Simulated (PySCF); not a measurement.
From one molecule to another.

First species: C₄H₈OSSi.
Structure used (GFN2-xTB), in Å, numbered top down from 1:
```
atom  x, y, z in Å
C1    -3.3340   -0.2839    0.0723
C2    -2.0337   -0.4686    0.2302
Si3   -0.7449    0.6823   -0.4975
O4     0.6314   -0.0667    0.0635
C5     1.8650    0.3225   -0.1463
C6     2.9120   -0.5387    0.4780
S7     2.2207    1.6458   -1.0235
H8    -4.0739   -0.9479    0.4920
H9    -3.7175    0.5505   -0.4914
H10   -1.6981   -1.3230    0.8057
H11   -0.7979    2.0374    0.0445
H12   -0.7181    0.6814   -1.9583
H13    2.7404   -0.6038    1.5522
H14    3.8995   -0.1313    0.2856
H15    2.8446   -1.5479    0.0711
```

Second species: C3H5F3O2Si.
InChI=1S/C3H5F3O2Si/c1-2(8-9-7)3(4,5)6/h7H,1,9H2

Levels: CAM-B3LYP/def2-SVPD for dipole moment, HOMO energy, LUMO energy, HOMO–LUMO gap, static isotropic polarisability and electronic spatial extent ⟨r²⟩ about the centre of nuclear charge; TDDFT CAM-B3LYP/def2-SVPD for lowest singlet excitation; TDA CAM-B3LYP/def2-SVPD for lowest triplet excitation (Tamm–Dancoff); GFN2-xTB for rotational constant A and rotational constant C. Geometries: GFN2-xTB. Each structure is a single optimised conformer of the isolated species, non-relativistic unless stated; the electronic structure was computed with PySCF and density fitting.

The conformers computed, where there is a choice (atom-mapped SMILES and torsion angles):
- `[CH2:1]=[CH:2][SiH2:3][O:4][C:5]([CH3:6])=[S:7]`: C1–C2–Si3–O4 179°, C2–Si3–O4–C5 180°, Si3–O4–C5–C6 180°
- `[CH2:1]=[C:2]([O:3][SiH2:4][OH:5])[C:6]([F:7])([F:8])[F:9]`: C1–C2–O3–Si4 2°, C2–O3–Si4–O5 -179°, C1–C2–C6–F7 -128°, H–O5–Si4–O3 -19°

Values for the first species:

- Dipole moment: 2.63 D
- HOMO energy: -7.96 eV
- LUMO energy: -0.40 eV
- HOMO–LUMO gap: 7.56 eV
- Lowest singlet excitation: 3.38 eV
- Lowest triplet excitation (Tamm–Dancoff): 3.02 eV
- Static isotropic polarisability: 98.9 au
- Electronic spatial extent ⟨r²⟩ about the centre of nuclear charge: 1510 bohr²
- Rotational constant A: 4.403 GHz
- Rotational constant C: 0.741 GHz

Q: Estimate the same properties for the second species, and the change in each.

A: 
```
                                                         property       first      second  second less first
                                                    dipole moment      2.63 D      2.08 D            -0.55 D
                                                      HOMO energy    -7.96 eV    -9.23 eV           -1.27 eV
                                                      LUMO energy    -0.40 eV     0.59 eV           +0.99 eV
                                                    HOMO–LUMO gap     7.56 eV     9.82 eV           +2.26 eV
                                        lowest singlet excitation     3.38 eV     6.92 eV           +3.54 eV
                         lowest triplet excitation (Tamm–Dancoff)     3.02 eV     4.22 eV           +1.20 eV
                                  static isotropic polarisability     98.9 au     69.8 au           -29.1 au
electronic spatial extent ⟨r²⟩ about the centre of nuclear charge  1510 bohr²  1613 bohr²         +103 bohr²
                                            rotational constant A   4.403 GHz   2.735 GHz         -1.668 GHz
                                            rotational constant C   0.741 GHz   0.670 GHz         -0.071 GHz
```

On the first: In atomic units the dipole is 1.03 e·bohr (1 au = 2.5417 D). No computed singlet falls in the visible range (750 to 380 nm, 1.65 to 3.26 eV); S1 lies 0.12 eV above its blue end.

On the second: In wavenumbers S1 is 55800 cm⁻¹ (1 eV = 8065.54 cm⁻¹). No computed singlet falls in the visible range (750 to 380 nm, 1.65 to 3.26 eV); S1 lies 3.66 eV above its blue end.

Of two timed runs behind this (TDDFT CAM-B3LYP/def2-SVPD; inputs of 14 to 15 atoms), the shorter took 80 s of wall time and the longer 2.4 min, on one thread of Arm Neoverse V1 or Intel Xeon at 2.5 GHz. The hosts were shared with other jobs.
